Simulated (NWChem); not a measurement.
```json
[
 {"": "A", "SMILES": "F[Se]F", "formula": "SeF2", "geometry optimised at": "PBE0/def2-SVP"},
 {"": "B", "SMILES": "[O]([Zn][Cl])C", "formula": "CH3ClOZn", "geometry optimised at": "PBE0/def2-SVP"},
 {"": "C", "SMILES": "F[Te]F", "formula": "TeF2", "geometry optimised at": "PBE0/def2-SVP"},
 {"": "D", "SMILES": "[F][Be][F]", "formula": "BeF2", "geometry optimised at": "PBE0/def2-SVP"}
]
```

### Question
Rank by vertical ionisation energy (ΔSCF), lowest first, as NWChem gives it at PBE0/def2-SVP; def2 core potentials past Kr. Flexible species stand in one conformer each, which need not be the lowest.

### Answer
C (9.25 eV), B (9.72 eV), A (9.95 eV), D (14.72 eV)
